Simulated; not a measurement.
Th2+, configuration [Rn] 6d(up 1, down 1) 7s(up 0, down 0) (spins set by hand, not the high-spin state). All-electron calculation, scalar-relativistic Kohn-Sham, SCAN, spin-polarised, spherical densities, finite nucleus; meta-GGA in the generalised Kohn-Sham scheme; Fermi nuclear charge, rms radius 5.7848 fm. Program: a radial shooting solver on a logarithmic mesh with Libxc functionals.

Unscreened Slater integrals over Kohn-Sham orbitals (hartree). They are taken over the spin-up orbitals.

integral      value
F0(6d,6d)   0.32860
F2(6d,6d)   0.17546
F4(6d,6d)   0.11755
F0(6d,6p)   0.38044
F2(6d,6p)   0.18146
G1(6d,6p)   0.19515
G3(6d,6p)   0.12310
F0(6d,6s)   0.39627
G2(6d,6s)  0.097739
F0(6p,6p)   0.48265
F2(6p,6p)   0.26439
F0(6p,6s)   0.52370
G1(6p,6s)   0.33057
F0(6s,6s)   0.58313

Derived for the open shells (J is the average intra-shell exchange parameter used in DFT+U). 6d: Racah B = F2/49 - 5 F4/441 = 0.002248 hartree, C = 35 F4/441 = 0.009329 hartree, C/B = 4.15, F4/F2 = 0.670, J = (F2 + F4)/14 = 0.02093 hartree.

Run time: the calculation behind this took 0.25 s of wall time on one thread (processor not recorded).
